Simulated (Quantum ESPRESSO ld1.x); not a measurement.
Results of a calculation; reference values are marked as such.
Np+, 92 electrons, occupied as [Hg] 5f4 6p5 6d1 7s2 (not the ground configuration). Level of theory: Dirac Kohn-Sham, PBE, spin-unpolarised, spherical densities, point nucleus; open shells fill j = l - 1/2 first (ld1.x of Quantum ESPRESSO 7.5).

Spin-orbit splittings of the eigenvalues, e(l+1/2) - e(l-1/2), with zeta = 2 splitting/(2l+1) and mean radii in bohr:

| shell | occ. | splitting (eV) | zeta (eV) | <r> j=l-1/2 | <r> j=l+1/2 |
|---|---|---|---|---|---|
| 2p | 6 | 4042 | 2695 | 0.04493 | 0.05531 |
| 3p | 6 | 934.1 | 622.7 | 0.1359 | 0.1546 |
| 3d | 10 | 188.2 | 75.30 | 0.1332 | 0.1387 |
| 4p | 6 | 244.9 | 163.2 | 0.3126 | 0.3493 |
| 4d | 10 | 44.85 | 17.94 | 0.3456 | 0.3566 |
| 4f | 14 | 11.80 | 3.371 | 0.3448 | 0.3502 |
| 5p | 6 | 58.67 | 39.11 | 0.6792 | 0.7583 |
| 5d | 10 | 8.721 | 3.488 | 0.8468 | 0.8747 |
| 5f | 4 | 0.9991 | 0.2855 | 1.346 | 1.383 |
| 6p | 5 | 9.882 | 6.588 | 1.594 | 1.823 |
| 6d | 1 | 0.7222 | 0.2889 | 2.672 | 2.798 |
| 6f | 0 | 0.007382 | 0.002109 | 9.960 | 10.05 |
| 7p | 0 | 1.160 | 0.7732 | 4.291 | 4.852 |

Run time: the calculation behind this needed 1.1 s of wall time on one thread (processor not recorded).
